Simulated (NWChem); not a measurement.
|  | SMILES | formula | geometry optimised at |
|---|---|---|---|
| A | [Cl][In]([Cl])[Cl] | InCl3 | PBE0/def2-SVP |
| B | [Cd]=[S] | CdS | PBE-D3(BJ)/def2-SVP |
| C | C=[SiH2] | CH4Si | PBE0/def2-SVP |
| D | [Cl][In]([Cl])[I] | InICl2 | PBE0/def2-SVP |

Task: Rank by vertical ionisation energy (ΔSCF), lowest first, as NWChem gives it at PBE0/def2-SVP; def2 core potentials past Kr.

Result: B (8.14 eV), C (8.76 eV), D (10.37 eV), A (11.33 eV)
